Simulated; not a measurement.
Reactions of CH5AlO (`[CH3][AlH][OH]`).

Computed with an electronic-structure code on PBE0-D4/def2-TZVP structures; ΔE is electronic, products minus reactants. CCSD(T)/CBS adds triple-zeta CCSD(T) − MP2 to the extrapolated MP2 energy (def2 sets, frozen cores). This one scheme is used for every species. Functionals use def2-TZVPP. B3LYP here is the variant with VWN-RPA as its local correlation; programs differ in this. def2 core potentials past Kr. For Sb, Se outer-core shells are correlated without core-valence functions, which leaves a few kJ/mol of doubt a bond. Scalar relativity is left out up to krypton. Each species was taken in one conformer, which may not be the lowest.

```
                                                                  reaction  CCSD(T)/CBS(def2) (eV)
                 `[CH3][AlH][OH]` + `C#C[SeH]` → `C#C[Se]C` + `[OH][AlH2]`                    0.40
                         `[CH3][AlH][OH]` + SiH₄ → `[OH][AlH][SiH3]` + CH₄                   -0.07
`[CH3][AlH][OH]` + `B[SiH2]C[SiH3]` → `B[SiH2][CH2][AlH][CH3]` + `O[SiH3]`                       ?
              `[CH3][AlH][OH]` + `[Cl][SbH2]` → `[OH][AlH][SbH][Cl]` + CH₄                   -0.71
```

Question: Fill in the missing values. (An estimate is asked.)

Answer: The calculation gave: `[CH3][AlH][OH]` + `B[SiH2]C[SiH3]` → `B[SiH2][CH2][AlH][CH3]` + `O[SiH3]`: +0.53 eV.

Largest T1 diagnostic: 0.014, for `[OH][AlH][SiH3]`.

Wall times of runs on species here (4 to 15 atoms): PBE0-D4/def2-TZVPP single point (12 runs), 0.25 to 5.5 s each on 2 to 4 threads; PBE0-D4/def2-TZVP vibrational analysis (10 runs), 1.7 s to 2.8 min each on 2 threads. They ran on AMD EPYC 7B13 or Arm Neoverse V1 (where recorded). Some hosts were shared, and the program was a development build.
